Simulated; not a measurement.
Q: Coulomb parameter of the 5f shell of the americium ion Am+ in the model configuration [Rn] 5f5.5 7s1 7p1.5, as a second difference U = [E(n + 0.5) + E(n - 0.5) - 2 E(n)] / (0.5)^2 with all orbitals relaxed. "Bare": the charge of the atom changes with n. "Screened": the 7p shell takes up the change at fixed total charge, which measures U(5f,5f) + U(7p,7p) - 2 U(5f,7p). All-electron calculation, scalar-relativistic Kohn-Sham, r2SCAN, spin-unpolarised, spherical densities, finite nucleus; meta-GGA in the generalised Kohn-Sham scheme; Fermi nuclear charge, rms radius 5.9048 fm. Program: a radial shooting solver on a logarithmic mesh with Libxc functionals. Estimate both.

A: U(bare) = 12.693 eV, U(screened by 7p) = 5.605 eV, against the Slater integral F0(5f,5f) = 20.224 eV with frozen orbitals.

Run times: 5 timed runs behind this needed 0.17 to 0.18 s of wall time each (median 0.17 s), on one thread (processor not recorded).
